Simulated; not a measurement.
Reading a saddle point

A first-order saddle point of CH$_{9}$AsOSi, singlet, PBE0-D4/def2-TZVP, with one imaginary mode of 403i cm⁻¹:

```
13
angstrom
Si 0.2349 0.1498 1.4196
O 0.6065 -0.2305 -0.3107
C 0.4646 -1.5338 -0.9100
H 1.0190 1.2362 2.0404
H -1.1581 -0.0290 1.8891
H 0.9261 -1.1131 1.8502
H 0.0209 0.5745 -0.6787
As -1.0364 2.2478 -0.0235
H -0.5912 -1.7495 -1.0789
H 1.0115 -1.5317 -1.8504
H 0.8943 -2.2611 -0.2252
H -0.2849 2.7046 -1.2733
H -2.1070 1.5358 -0.8487
```

Computed with an electronic-structure code (basis: def2-TZVPP and def2-QZVPP); correlated methods freeze the cores. Filled d shells of the heavier atoms are correlated. The def2 sets are not built for correlating such inner shells, so the correlated values are less sure here. Extrapolation: Hartree–Fock as exp(−7.88 √X), correlation as X^−2.97.

Which contacts change along the imaginary mode, and what lies on either side? (Judge from chemistry; the calculation decides.)

The calculation gives: The step is CH₆OSi ([CH3][O][SiH3]) + AsH₃ → SiAsH₅ ([SiH3][AsH2]) + CH₄O ([CH3][OH]), with the molecules in contact on both sides. Shortening one way: Si1–As8, O2–H7; lengthening the same way: Si1–O2, H7–As8.
```
   pair  one side (Å)  saddle (Å)  other side (Å)
Si1–As8          4.16        2.85            2.37
  O2–H7          2.82        1.06            0.96
 Si1–O2          1.64        1.81            3.95
 H7–As8          1.52        2.09            3.05
```

Which side is lower, and how far does the saddle lie above each? (Judge from chemistry; the value comes from the calculation.)

The calculation gives: The side with Si1–O2, H7–As8 short is lower by 13.10 kcal/mol; the saddle lies 42.76 kcal/mol above it and 29.66 kcal/mol above the other (CCSD(T) at an estimated basis limit (MP2 extrapolated from triple and quadruple zeta, plus CCSD(T) − MP2 in triple zeta); electronic energies).

T1 diagnostic: at most 0.013.

Labels in which every atom is bracketed show which atoms are joined, not bond orders.

For scale, one of the runs: CCSD(T)/def2-TZVPP, 278 basis functions, launched by `dft run in.yaml --threads 8 --pin off --events-out ev --progress --plain --max-ram 19148MiB`. Time: 3.2 min of wall clock on 8 CPU threads of an Arm Neoverse V2; the host was shared. Peak host memory: 7.8 GiB.
